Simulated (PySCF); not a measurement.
Isomers of C4H5F3OS, one GFN2-xTB conformer each. Single-point energies are computed at PBE0/pcSseg-1 (PySCF, gas phase, no added dispersion term), electronic only.

| SMILES | GFN2-xTB relative energy (kJ/mol) |
| --- | --- |
| CCSC(=O)C(F)(F)F | 0.0 |
| O=C(CCS)C(F)(F)F | 33.9 |

Conformers: `[CH3:1][CH2:2][S:3][C:4](=[O:5])[C:6]([F:7])([F:8])[F:9]` with C1–C2–S3–C4 -82°, C2–S3–C4–O5 -1°; `[O:1]=[C:2]([CH2:3][CH2:4][SH:5])[C:6]([F:7])([F:8])[F:9]` with O1–C2–C3–C4 -3°, C2–C3–C4–S5 -178°, C3–C4–S5–H -69°.

What does PBE0/pcSseg-1 give for the same structures?

| SMILES | PBE0/pcSseg-1 E (Eh) | PBE0/pcSseg-1 (kJ/mol) | GFN2-xTB (kJ/mol) | point group |
| --- | --- | --- | --- | --- |
| CCSC(=O)C(F)(F)F | -927.64094 | 0.0 | 0.0 | C1 |
| O=C(CCS)C(F)(F)F | -927.63234 | 22.6 | 33.9 | – |

Both levels put the same isomer lowest. As drawn, the higher has an S–H bond, which the lower lacks.

Which frontier levels, dipoles and rotational constants go with these structures?

```csv
SMILES,"HOMO (eV, PBE0/pcSseg-1)",LUMO (eV),dipole (D),"A, B, C (MHz)"
CCSC(=O)C(F)(F)F,-8.06,-1.65,3.10,"2760, 833.5, 765.2"
O=C(CCS)C(F)(F)F,-7.23,-1.79,1.65,"2993, 593.0, 547.3"
```

Of two timed runs behind this (PBE0/pcSseg-1 NMR shielding; inputs of 14 atoms), the shorter needed 23 s of wall time and the longer 37 s, on one thread of Intel Xeon Platinum 8259CL (where recorded). Some hosts were shared with other jobs.
